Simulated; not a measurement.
A nudged elastic band was laid between two geometries of CH$_{6}$BrFSi$_{2}$ (11 atoms, charge 0, multiplicity 1).

Level of theory: RKS PBE-D4/def2-SVP.

* movable images: 9
* climbing image: yes
* spring: 5.0 eV/Å²
* optimiser: quadratic models (default)
* start path: IDPP
* force threshold: 0.05 eV/Å
* iteration limit: 60
* end points: relaxed

Image 0:

```xyz
11
Properties=species:S:1:pos:R:3
F -1.839 1.076 -0.016
C -0.690 1.302 -0.779
Si 0.247 -0.364 -0.919
Si 0.452 -1.136 1.290
Br 1.391 0.570 2.435
H -0.055 2.061 -0.269
H -0.982 1.709 -1.773
H -0.538 -1.336 -1.759
H 1.608 -0.156 -1.532
H 1.349 -2.336 1.426
H -0.877 -1.446 1.916
```

Image 10:

```xyz
11
Properties=species:S:1:pos:R:3
F -1.335 1.524 -2.059
C -0.913 1.187 -0.776
Si 0.028 -0.483 -0.815
Si 0.772 -0.968 1.364
Br 1.862 0.877 2.081
H -1.796 1.122 -0.098
H -0.248 1.987 -0.376
H -0.882 -1.573 -1.316
H 1.217 -0.374 -1.728
H 1.725 -2.131 1.425
H -0.364 -1.225 2.317
```

(1) Which bonds break or form, and what moves?

(2) Give the energies along the band, and the barrier.

(3) What is the geometry of the highest image?

(4) What are the harmonic wavenumbers there?

The band took 6 iterations and roughly 6 core-minutes.

## Answers

(1) No bond is made or broken. The dihedral H7–C2–Si3–Si4 goes from -172 to 57°.

(2) The run converged. The highest image is number 5 of 0 to 10, 0.131 eV above the first end and 0.090 eV above the last; the last end lies 0.041 eV above the first. A vibrational analysis at the climbing image gives one clearly imaginary mode, 95i cm⁻¹: a first-order saddle point.

| image | path coordinate (Å) | energy (eV) | dihedral H7–C2–Si3–Si4 (°) |
| --- | --- | --- | --- |
| 0 | 0.00 | 0.000 | -172 |
| 1 | 0.46 | 0.012 | 174 |
| 2 | 0.93 | 0.042 | 160 |
| 3 | 1.39 | 0.082 | 145 |
| 4 | 1.85 | 0.117 | 131 |
| 5 | 2.32 | 0.131 | 116 |
| 6 | 2.70 | 0.122 | 104 |
| 7 | 3.08 | 0.097 | 93 |
| 8 | 3.46 | 0.069 | 81 |
| 9 | 3.84 | 0.048 | 69 |
| 10 | 4.22 | 0.041 | 57 |

(3) 
```xyz
11
Properties=species:S:1:pos:R:3
F -2.203 1.142 -1.172
C -0.896 1.248 -0.714
Si 0.016 -0.455 -0.847
Si 0.796 -1.040 1.290
Br 1.940 0.776 2.005
H -0.900 1.609 0.340
H -0.353 2.013 -1.315
H -0.937 -1.491 -1.378
H 1.205 -0.361 -1.768
H 1.724 -2.223 1.318
H -0.327 -1.276 2.262
```

(4) 95i, 39, 75, 140, 256, 365, 391, 442, 477, 601, 629, 684, 700, 750, 826, 877, 896, 1047, 1200, 1259, 1405, 2150, 2154, 2167, 2171, 2945, 3001 cm⁻¹.

Time of the run: 2.9 min on 2 threads of Arm Neoverse V1, with other jobs on the host, peak memory 0.18 GiB.
